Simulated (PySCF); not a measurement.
Question: What does the GFN2-xTB structure of InChI=1S/C5H4O2/c6-4-5-2-1-3-7-5/h1-4H look like in three dimensions?

Answer: 
Z-matrix in Å and degrees, rows numbered from 1:
```
O 
C   1  1.2064
C   2  1.4470  1  125.11
C   3  1.3799  2  131.25  1     0.19
C   4  1.4052  3  106.25  2   179.84
C   5  1.3682  4  105.81  3     0.05
O   6  1.3313  5  111.17  4    -0.04
H   2  1.1068  1  121.97  3   179.90
H   4  1.0705  3  125.77  2    -0.12
H   5  1.0703  4  127.23  3  -179.94
H   6  1.0729  5  131.47  4   179.98
```

The 5-membered ring C3–C4–C5–C6–O7 has internal angles of 105.8° to 111.2° (sum 540°, against 540° for a flat polygon); it is planar, 0.00 Å rms from its mean plane, widest ring torsion 0°. The C–C distances run from 1.368 Å (C5–C6, aromatic) to 1.447 Å (C2–C3, drawn single), a spread of 0.079 Å. The 3 C–O bonds span 1.206 Å (O1=C2, drawn double) to 1.356 Å (C3–O7, aromatic), a spread of 0.150 Å. The 7 heavy atoms lie in one plane (0.001 Å rms).

Computed geometry: GFN2-xTB, gas phase.

Point group: Cs (every atom within 0.08 Å of its image). GFN2-xTB frequencies: not computed here. The numbers are those of one conformer (O1–C2–C3–C4 0°).

Cost: the PBE0/pcSseg-1 NMR shielding run behind this (11 atoms in its input) took 9 s (wall time) on one thread (processor not recorded).
